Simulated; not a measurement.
`OC1BC1` + `BN` → `NBC1BC1` + H₂O  (formal exchange of groups at a C–O bond)

Program: an electronic-structure code. Geometries: PBE0-D4/def2-TZVP. ΔE: electronic, gas phase. CCSD(T)/CBS is the MP2 limit (def2-TZVPP, def2-QZVPP) plus CCSD(T) − MP2 in def2-TZVPP, frozen cores. This one scheme is used for every species. Functionals use def2-TZVPP. B3LYP here is the variant with VWN-RPA as its local correlation; programs differ in this. One conformer a species, not always the lowest.

(1) Is it downhill or uphill in electronic energy at CCSD(T)/CBS, and by how much? (Best estimate.)

(2) What do these levels give: r2SCAN-D4, B3LYP-D4, PBE0, HF/def2-TZVPP, CCSD/def2-TZVPP, HF/def2-QZVPP? (Best estimate.)

Largest T1 diagnostic among the species: 0.012.

Results:

(1) The program gave: Downhill: ΔE = -134.0 kJ/mol.

(2) Computed: r2SCAN-D4 -129.4, B3LYP-D4 -121.7, PBE0 -125.2, HF/def2-TZVPP -113.2, CCSD/def2-TZVPP -127.2, HF/def2-QZVPP -114.0 kJ/mol.

From PBE to PBE0 (25 % exact exchange), in def2-TZVPP and without D4, ΔE moves by −3.7 kJ/mol. The D4 term adds −5.3 kJ/mol with B3LYP and −3.1 kJ/mol with PBE0; it sums over pairs of atoms, weighted by their polarisabilities, and B3LYP, whose exchange is more repulsive, gets the larger term.

Wall-clock times of runs on species here (3 to 12 atoms): PBE0-D4/def2-TZVPP single point (4 runs), 0.2 to 2.7 s each; CCSD(T)/def2-TZVPP single point (4 runs), 0.3 to 94 s each. They ran on 2 to 4 threads of Arm Neoverse V1 or Arm Neoverse V2 (where recorded). Some hosts were shared, so the times are rough. The program was a development build.
